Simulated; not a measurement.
## Which is lower?

The two ends of one reaction step of CH$_{6}$ClNSi, singlet (PBE0-D4/def2-TZVP).

A:

Si1  (-0.899, -0.464, -0.934)
Cl2  (-0.695, -2.522, -0.765)
N3  (0.406, 0.435, -0.326)
C4  (0.728, 0.542, 1.083)
H5  (1.196, 0.584, -0.935)
H6  (-2.110, -0.134, -0.151)
H7  (-1.025, -0.174, -2.378)
H8  (-0.188, 0.461, 1.672)
H9  (1.413, -0.241, 1.428)
H10  (1.174, 1.514, 1.306)
(Å)

B:

```
10
angstrom
Si -1.5507 -0.0498 -0.5249
Cl 1.7496 -1.5767 -1.7645
N -0.0185 -0.0487 -0.0790
C 0.7118 0.5496 1.0017
H 0.8685 -0.8271 -0.9435
H -2.6469 0.6562 0.1825
H -1.9181 -0.8069 -1.7310
H 0.0918 1.1392 1.6844
H 1.2165 -0.2325 1.5771
H 1.4960 1.1967 0.5970
```

Computed with an electronic-structure code (basis: def2-TZVPP); correlated methods freeze the cores. B3LYP uses VWN-RPA correlation.

Question: Which structure is lower at CCSD(T), and by how much? (To be estimated.)

Answer: The calculation gives: A, by 69.03 kcal/mol (electronic energy, against the other). By their contacts, A is CH₆ClNSi ([CH3][NH][SiH2][Cl]) and B is a complex of CH₅NSi ([CH3][N][SiH2]) + HCl.

All methods give the same order:

| method | E(B) − E(A) (kcal/mol) |
| --- | --- |
| SPW92 | 62.70 |
| PBE-D4 | 61.94 |
| BLYP-D4 | 59.11 |
| r2SCAN-D4 | 66.69 |
| B97M-V | 69.07 |
| PBE0-D4 | 68.86 |
| B3LYP-D4 | 65.27 |
| r2SCAN0-D4 | 71.52 |
| BHLYP-D4 | 73.07 |
| CAM-B3LYP-D4 | 68.95 |
| wB97X-V | 72.34 |
| wB97M-V | 71.13 |
| B2PLYP | 66.88 |
| PBE-QIDH | 72.30 |
| RPA on PBE | 67.17 |
| HF | 80.91 |
| MP2 | 68.30 |
| CCSD | 71.66 |
| CCSD(T) | 69.03 |

No T1 diagnostic of these runs exceeds 0.015.

Labels in which every atom is bracketed show which atoms are joined, not bond orders.

For scale, one of the runs: CCSD(T)/def2-TZVPP, 230 basis functions, launched by `dft run in.yaml --threads 4 --pin off --events-out ev --progress --plain --max-ram 9574MiB`. The run took 2.3 min on 4 CPU threads of an AMD EPYC (shared host), with 3.8 GiB of host memory at its peak.
